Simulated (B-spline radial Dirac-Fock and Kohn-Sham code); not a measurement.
**Magnetic form factor of the 5f shell of Pu²⁺**

System: Pu²⁺, [Rn] 5f6.

The computed values come from a B-spline atomic structure program: relativistic Hartree-Fock (Dirac-Fock) wave functions, averaged over the configuration. ⟨j_K⟩ is the integral of the 5f radial density with the spherical Bessel function j_K(4πsr), s = sin θ/λ.

```tsv
s (Å⁻¹)	⟨j0⟩	⟨j2⟩	⟨j4⟩	⟨j6⟩
0	1.0000	0.0000	0.0000	0.0000
0.09	0.8745	0.0483	0.0014	0.0000
0.11	0.8200	0.0680	0.0028	0.0001
0.13	0.7603	0.0886	0.0050	0.0002
0.16	0.6652	0.1192	0.0100	0.0007
0.2	0.5375	0.1551	0.0193	0.0020
0.25	0.3901	0.1874	0.0344	0.0052
0.31	0.2444	0.2054	0.0543	0.0113
0.38	0.1220	0.2022	0.0753	0.0207
0.48	0.0229	0.1693	0.0955	0.0355
0.59	-0.0173	0.1194	0.1023	0.0497
0.73	-0.0180	0.0622	0.0927	0.0606
0.9	0.0017	0.0183	0.0677	0.0622
1.12	0.0188	-0.0025	0.0349	0.0514
1.39	0.0199	-0.0015	0.0096	0.0316
```

Radial moments of the shell: ⟨r²⟩ = 2.297, ⟨r⁴⟩ = 11.81, ⟨r⁶⟩ = 121.7 in powers of bohr.
